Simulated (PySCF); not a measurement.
Someone meant to run CCSD/def2-SVP (PySCF) on HO, charge -1, singlet, geometry from GFN2-xTB (a state made from the parent by changing its charge).

Here is a job for PySCF.
```python
from pyscf import gto, scf, cc

mol = gto.Mole()
mol.atom = '''
    O    -0.000000   -0.000000   -0.108754
    H     0.000000    0.000000    0.870033
'''
mol.basis = 'def2-svp'
mol.charge = -1
mol.spin = 0
mol.verbose = 3
mol.build()

mf = scf.RHF(mol)
mf.kernel()

mycc = cc.CCSD(mf, frozen=2)
mycc.kernel()
print('E(CCSD) = %.10f' % mycc.e_tot)
mf.analyze()
```

The log (banner, timings and long lists left out):

```
converged SCF energy = -75.2673770003206
E(CCSD) = -75.41156761383525  E_corr = -0.1441906135145923
E(CCSD) = -75.4115676138
**** MO energy ****
MO #1   energy= -20.0750835620709  occ= 2
MO #2   energy= -0.794838528119748 occ= 2
MO #3   energy= -0.16427662257211  occ= 2
MO #4   energy= -0.0367987771159991 occ= 2
MO #5   energy= -0.0367987771159907 occ= 2
MO #6   energy= 0.496746926543135  occ= 0
MO #7   energy= 1.20858295825363   occ= 0
MO #8   energy= 1.57141096479825   occ= 0
MO #9   energy= 1.62655787363388   occ= 0
MO #10  energy= 1.62655787363389   occ= 0
MO #11  energy= 1.70697846193538   occ= 0
MO #12  energy= 2.07940826567758   occ= 0
MO #13  energy= 2.07940826567758   occ= 0
 ** Mulliken atomic charges  **
charge of    0O =     -1.13179
charge of    1H =      0.13179

WARN: System has nonzero charge -1; the dipole moment is origin-dependent.
Location of origin: [0. 0. 0.]

Dipole moment(X, Y, Z, Debye): -0.00000,  0.00000,  1.33051
```

**Question.** Find the mistake and give the fix.

**Answer.** frozen was given the number of core electrons, but it counts orbitals: frozen=2 freezes not only O 1s but also the lowest valence orbital (mostly O 2s). The run ends without an error, but with the wrong result: -75.41157 Eh against -75.47208 Eh for the correct input (37.97 kcal/mol). Mend: give the number of core orbitals, or none as in the mended run.
```diff
-mycc = cc.CCSD(mf, frozen=2)
+mycc = cc.CCSD(mf)
 mycc.kernel()
```
